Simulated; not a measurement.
Reaction (ligand exchange at a B–Se bond): `C#C[Se]BF` + `C=N` → `C=NBF` + `C#C[SeH]`

Gas-phase electronic energies from the program, PBE0-D4/def2-TZVP geometries. CCSD(T)/CBS is the MP2 limit (def2-TZVPP, def2-QZVPP) plus CCSD(T) − MP2 in def2-TZVPP, frozen cores. This one scheme is used for every species. Functionals use def2-TZVPP. For Se outer-core shells are correlated without core-valence functions, which leaves a few kJ/mol of doubt a bond. Scalar relativity is left out up to krypton. Each species was taken in one conformer, which may not be the lowest.

Question: Is it downhill or uphill in electronic energy at CCSD(T)/CBS, and by how much? (Best estimate.)

Answer: the program gave: Downhill: ΔE = -3.2 kcal/mol.

Question: What do these levels give: r2SCAN-D4, BHLYP-D4, ωB97M-V, r2SCANh, RPA@PBE/def2-TZVPP, CCSD/def2-SVP? (Best estimate.)

Answer: The calculation gave: r2SCAN-D4 -5.7, BHLYP-D4 -6.4, ωB97M-V -5.4, r2SCANh -5.7, RPA@PBE/def2-TZVPP -2.0, CCSD/def2-SVP -7.2 kcal/mol.

Largest T1 diagnostic among the species: 0.014.

Leaving LDA and LC-ωPBE aside and taking each functional with its dispersion term where it has one, the values, not all of them listed here, spread over 3.3 kcal/mol, from CAM-B3LYP-D4 to PBE-QIDH. LDA lies −3.0 kcal/mol from PBE without D4. At CCSD(T), def2-SVP lies −3.6 kcal/mol from the extrapolated value and def2-TZVPP +0.0 kcal/mol. The D4 term adds +0.8 kcal/mol with B3LYP and +0.4 kcal/mol with PBE0; it sums over pairs of atoms, weighted by their polarisabilities, and B3LYP, whose exchange is more repulsive, gets the larger term.

B3LYP here is the variant with VWN-RPA as its local correlation; programs differ in this.

Wall-clock times of runs on species here (5 to 7 atoms): PBE0-D4/def2-TZVPP single point (4 runs), 0.8 to 3.9 s each; CAM-B3LYP-D4/def2-TZVPP single point (4 runs), 1.2 to 4.5 s each; MP2/def2-QZVPP single point (3 runs), 8 to 27 s each; PBE0-D4/def2-TZVP vibrational analysis (4 runs), 11 s to 2.8 min each. They ran on 2 threads of various AMD EPYC, Arm Neoverse and Intel Xeon processors (where recorded). Some hosts were shared, so the times are rough. The program was a development build.
